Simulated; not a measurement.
Gas-phase electronic energies from the program, PBE0-D4/def2-TZVP geometries. CBS: MP2 limit from def2 TZ/QZ plus the TZ coupled-cluster correction, frozen cores. This one scheme is used for every species. DFT in def2-TZVPP. One conformer a species, not always the lowest.

Consider the formal exchange of groups at the Si–N bond: `BN[SiH2]C` + `CC=N` → `C[SiH2]C=N` + `BNC`.

```
             level  ΔE (eV)
            PBE-D4     1.00
           PBE0-D4     1.07
        r2SCAN0-D4     1.15
              PBE0     1.07
           r2SCANh     1.13
     HF/def2-TZVPP     1.22
   CCSD/def2-TZVPP     1.13
SCS-MP2/def2-QZVPP     1.15
```

Q: What does CCSD(T)/CBS give? (Estimate.)

A: The calculation gave: +1.12 eV. The listed levels differ from it by -0.12, -0.05, 0.03, -0.05, 0.01, 0.10, 0.01, 0.03 eV.

Largest T1 diagnostic among the species: 0.012.

From BLYP to BHLYP (50 % exact exchange), in def2-TZVPP and without D4, ΔE moves by +0.14 eV. Leaving LDA and LC-ωPBE aside and taking each functional with its dispersion term where it has one, the values, not all of them listed here, spread over 0.16 eV, from revPBE-D4 to B97M-V. LDA lies +0.03 eV from PBE without D4. In def2-TZVPP, CCSD(T) changes the Hartree–Fock value by −0.11 eV (the triples alone add −0.02 eV) and MP2 changes it by −0.05 eV.

CCSD(T)/CBS has its own doubt, a few kJ/mol and more with outer-core shells, so smaller differences from it don't rank the levels.

Wall times of runs on species here (8 to 12 atoms): revPBE-D4/def2-TZVPP single point (4 runs), 0.75 to 4.3 s each; PBE0-D4/def2-TZVP vibrational analysis (4 runs), 28 s to 3.8 min each. They ran on 2 to 4 threads of Arm Neoverse V1 or Arm Neoverse V2 (where recorded). Some hosts were shared, and the program was a development build.
